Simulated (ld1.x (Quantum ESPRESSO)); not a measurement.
# Plane-wave convergence, ultrasoft potential for Np (Z = 93)

ld1.x (Quantum ESPRESSO) 7.5 input, shortened:

```
&input
   title='Np', zed=93., rel=1, dft='PZ', iswitch=3,
   config='[Rn] 5f3 6d2 7s2 7p0'
 /
 &inputp
   pseudotype=3, tm=.true., lloc=-1, rcloc=3.60,
   nlcc=.true., new_core_ps=.true., rcore=0.70,
   which_augfun='PSQ', rmatch_augfun=0.95
 /
8
7S  1  0   2.00   0.00  3.15  3.65  0.0
7S  1  0   0.00   2.55  3.15  3.65  0.0
6P  2  1   6.00   0.00  2.40  2.55  0.0
7P  3  1   0.00   0.00  2.40  2.55  0.0
6D  3  2   2.00   0.00  2.70  3.20  0.0
6D  3  2   0.00   3.30  2.70  3.20  0.0
5F  4  3   3.00   0.00  1.30  1.55  0.0
5F  4  3   0.00  -0.25  1.30  1.55  0.0
 &test
   configts(1)='5f3 6p6 6d2 7s2 7p0'
 /
```

The pseudo-atom Hamiltonian at the reference potential is diagonalised in spherical Bessel functions j_l(qr) that vanish at 20 bohr, with q² up to the cutoff. All-electron valence levels (Ry): 7s -0.3568, 6p -1.9320, 7p -0.0955, 6d -0.2365, 5f -0.5615.

Q: How do the lowest levels (Ry) of each channel move with the cutoff, and are there ghosts?

A:

```csv
cutoff (Ry),s #1,p #1,p #2,p #3,d #1,d #2,f #1,Σ f·Δε (mRy)
8,-0.3570,-1.9130,-0.0805,0.0560,-0.2345,0.0530,0.1003,2104.1
15,-0.3570,-1.9317,-0.0939,0.0520,-0.2366,0.0529,0.1001,1987.6
21,-0.3570,-1.9320,-0.0956,0.0516,-0.2366,0.0529,0.0996,1984.3
35,-0.3571,-1.9321,-0.0956,0.0515,-0.2366,0.0529,-0.4022,478.2
45,-0.3571,-1.9321,-0.0956,0.0515,-0.2366,0.0529,-0.5405,63.4
60,-0.3571,-1.9321,-0.0957,0.0515,-0.2366,0.0529,-0.5601,4.7
80,-0.3571,-1.9321,-0.0957,0.0515,-0.2366,0.0529,-0.5610,1.9
110,-0.3571,-1.9321,-0.0957,0.0515,-0.2366,0.0529,-0.5615,0.5
400,-0.3571,-1.9321,-0.0957,0.0515,-0.2366,0.0529,-0.5616,0.0
```

Result: no extra level below or beside the all-electron valence levels (s, p, d, f tested); 10 mRy is reached at 55 Ry and 1 mRy at 90 Ry.

Test run stopped at test 1 of 9 (negative rho).

Time and hardware: the calculation behind this took 1.2 s on one thread (processor not recorded).
